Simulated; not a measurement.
`[F][Sn]([F])([SH])[SH]` + CH₄ → `[CH3][Sn]([F])([F])[SH]` + H₂S at 600 K and 1 bar (formal exchange of groups at the Sn–S bond).

Gas-phase electronic energies from the program, PBE0-D4/def2-TZVP geometries. CCSD(T)/CBS adds triple-zeta CCSD(T) − MP2 to the extrapolated MP2 energy (def2 sets, frozen cores). This one scheme is used for every species. Elements past krypton have def2 core potentials. For Sn outer-core shells are correlated without core-valence functions, which leaves a few kJ/mol of doubt a bond. One conformer a species, not always the lowest.

```json
{"species": "`[F][Sn]([F])([SH])[SH]`", "CCSD(T)/CBS energy (Eh)": "-1210.49079", "H − E (kJ/mol)": "122.5", "S (J/(mol·K))": "486.1"}
{"species": "CH₄", "CCSD(T)/CBS energy (Eh)": "-40.46206", "H − E (kJ/mol)": "140.4", "S (J/(mol·K))": "215.7"}
{"species": "`[CH3][Sn]([F])([F])[SH]`", "CCSD(T)/CBS energy (Eh)": "-851.95646", "H − E (kJ/mol)": "196.3", "S (J/(mol·K))": "501.0"}
{"species": "H₂S", "CCSD(T)/CBS energy (Eh)": "-398.97279", "H − E (kJ/mol)": "60.8", "S (J/(mol·K))": "230.9"}
```

H − E and S are ideal-gas, rigid-rotor, harmonic terms from PBE0-D4/def2-TZVP, for one conformer and one mirror image of each species. 1 Eh = 2625.50 kJ/mol, R = 8.31446 J/(mol·K).

Q: By hand: ΔE, ΔH, ΔS and ΔG.

A: ΔE = (-851.95646) + (-398.97279) − (-1210.49079) − (-40.46206) = 0.02360 Eh = 62.0 kJ/mol. Δ(H − E) = 196.3 + 60.8 − 122.5 − 140.4 = -5.8, so ΔH = 56.2 kJ/mol. ΔS = 501.0 + 230.9 − 486.1 − 215.7 = 30.1 J/(mol·K). ΔG = 56.2 − 600 × (30.1)/1000 = 38.1 kJ/mol.

Q: By hand: the equilibrium constant, and the temperature at which ΔG would vanish if ΔH and ΔS stayed fixed.

A: log₁₀ K = −ΔG/(RT ln 10) = -3.3. ΔG = 0 at ΔH/ΔS = 1867 K.

ΔH outweighs TΔS. A doubt of 5 kJ/mol in ΔE shifts log₁₀ K by 0.4 here. Other conformers and mirror images would add mixing entropy, several J/(mol·K) or more a flexible species. Modes under 60 cm⁻¹, often nearly free rotors, make the harmonic entropy too high. These are equilibria of isolated gas molecules and say nothing of rates. Largest T1 diagnostic: 0.014 (customary marks: 0.02 for closed shells, 0.045 for open ones).

Wall times of runs on species here (3 to 9 atoms): PBE0-D4/def2-TZVP relaxation (4 runs), 0.6 s to 3.1 min each; PBE0-D4/def2-TZVP vibrational analysis (4 runs), 1.7 s to 2.4 min each. They ran on 2 to 4 threads (processor not recorded). The program was a development build.
